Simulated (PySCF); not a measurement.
## Cf(64+): ionisation energy

Cf(64+) [Ar] 3d10 4s2 4p4 (3P) → Cf(65+) [Ar] 3d10 4s2 4p3 (4S), as a difference of total energies. Computed with PySCF 2.14 in an uncontracted even-tempered set (17 s from 10 bohr⁻², ratio 2.5; 11 p from 13 bohr⁻², ratio 2.5; 8 d from 23 bohr⁻², ratio 2.5; 4 f from 65 bohr⁻², ratio 2.7; 4 g from 97 bohr⁻², ratio 2.7), with the non-relativistic Hamiltonian (point nucleus). Correlated levels: outer shells: [Ne] frozen; virtual orbitals above 40 to 60 times the deepest correlated orbital energy dropped. The calculations carry no spin-orbit coupling.

```csv
method,ionisation energy (eV)
UHF,4368.7
LDA,4374.0
PBE,4373.1
PBE0,4372.5
r2SCAN,4371.7
M06,4373.2
B97-3,4372.5
MP2 (outer shells),4370.3
SCS-MP2 (outer shells),4370.2
```

Spin-orbit coupling is strong in these open shells (close to jj coupling). The scalar numbers leave it out and a first-order estimate fails, so it can dominate the gap to the real levels.

The gap to the reference is mostly relativistic.

For comparison: 4494 ± 24 eV (theoretical estimate listed by NIST; NIST Atomic Spectra Database, ionization energies).
